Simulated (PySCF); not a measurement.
Question: What does the PBE0-D3(BJ)/def2-SVP structure of [PdCl(CO)3]-, `[O+]#[C-]->[Pd-]([Cl])(<-[C-]#[O+])<-[C-]#[O+]` look like in three dimensions? (Charge -1 and singlet state.)

Answer: 
```xyz
8
C3ClO3Pd angstrom
Pd     0.0263   -0.0161   -0.0155
Cl    -0.0195    0.1482    2.5359
C      1.9393    0.0225   -0.3814
O      3.0727    0.0439   -0.5629
C     -0.9868    1.5989   -0.4216
O     -1.5878    2.5629   -0.5825
C     -0.8855   -1.7176   -0.2782
O     -1.4205   -2.7283   -0.3775
```

Any rigid rotation of these coordinates is as good. Atoms count from 1 in this order. Pd1 (palladium bonded to 3 C and Cl) is distorted tetrahedral (angles from 98.4° to 117.1°). All 3 C–Pd bonds measure 1.948 to 1.949 Å. All 3 C–O bonds measure 1.147 to 1.148 Å.

Bonds between heavy atoms (Å): Pd1–Cl2 2.557, Pd1–C3 1.948, Pd1–C5 1.949, Pd1–C7 1.948, C3–O4 1.148, C5–O6 1.147, C7–O8 1.148.

Computed with PBE0-D3(BJ)/def2-SVP geometry optimisation, gas phase, def2 core potentials past Kr in PySCF.

Point group: near C3v, missed by 0.13 Å at most; the miss may be what the optimiser left on a soft mode (Cs holds within 0.08 Å). Stationary, but not proved a minimum. The geometry's basis has no diffuse functions, a weakness for an anion.

Time: 2.8 min wall; peak memory 0.55 GiB. Hardware: an Intel Xeon Platinum 8488C with one thread, no GPU, shared host with 96 logical CPUs at a one-minute load of 75. This is the geometry optimisation.
